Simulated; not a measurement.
Neutral oganesson inside a hard spherical wall (all orbitals vanish at R), configuration held at [Rn] 5f14 6d10 7s2 7p6 and not refilled when levels cross. All-electron calculation, scalar-relativistic Kohn-Sham, PBEsol, spin-unpolarised, spherical densities, finite nucleus; Fermi nuclear charge, rms radius 6.14 fm (estimated from 0.836 A^(1/3) + 0.57 fm). Program: a radial shooting solver on a logarithmic mesh with Libxc functionals. Eigenvalues in eV, with the zero of energy where the potential of the charges vanishes at infinity; a dash marks a level that is unbound or too diffuse for the functional's potential to be trusted. A positive occupied level is held by the wall or, in an anion where self-interaction has pushed it up, behind a barrier. The pressure on the wall is -dE/dV.

| R (bohr) | E (hartree) | kinetic (hartree) | e(6p) | e(6d) | e(7s) | e(7p) | e(7d, empty) | e(6f, empty) | pressure (GPa) |
|---|---|---|---|---|---|---|---|---|---|
| free | -54145.1780 | 75541.797 | -112.02 | -36.105 | -27.819 | -7.151 | - | - | 0 |
| 20 | -54145.1780 | 75541.797 | -112.02 | -36.105 | -27.819 | -7.151 | - | - | < 0.0001 |
| 12 | -54145.1780 | 75541.797 | -112.02 | -36.104 | -27.818 | -7.150 | 1.379 | 3.547 | 0.000171 |
| 10 | -54145.1778 | 75541.799 | -112.01 | -36.094 | -27.809 | -7.142 | 1.799 | 4.682 | 0.00447 |
| 8 | -54145.1756 | 75541.821 | -111.90 | -35.987 | -27.708 | -7.053 | 2.719 | 6.428 | 0.122 |
| 7 | -54145.1682 | 75541.883 | -111.64 | -35.738 | -27.479 | -6.846 | 3.684 | 7.669 | 0.660 |
| 6 | -54145.1375 | 75542.101 | -110.91 | -35.030 | -26.840 | -6.233 | 5.555 | 9.468 | 3.74 |
| 5 | -54145.0075 | 75542.877 | -108.96 | -33.155 | -25.183 | -4.455 | 9.702 | 12.646 | 23.1 |
| 4 | -54144.4166 | 75545.917 | -103.91 | -28.435 | -21.023 | 0.948 | 20.379 | 19.469 | 173 |
| 3.5 | -54143.4758 | 75550.439 | -98.722 | -23.692 | -16.586 | 7.521 | 32.196 | 26.172 | 542 |
| 1.5 | -54015.5268 | 76013.483 | 63.821 | 166.76 | 281.67 | 418.73 | 545.37 | 284.92 | 398000 |

Time and hardware: 11 timed runs behind this took 0.18 to 0.24 s of wall time each (median 0.21 s), on one thread (processor not recorded).
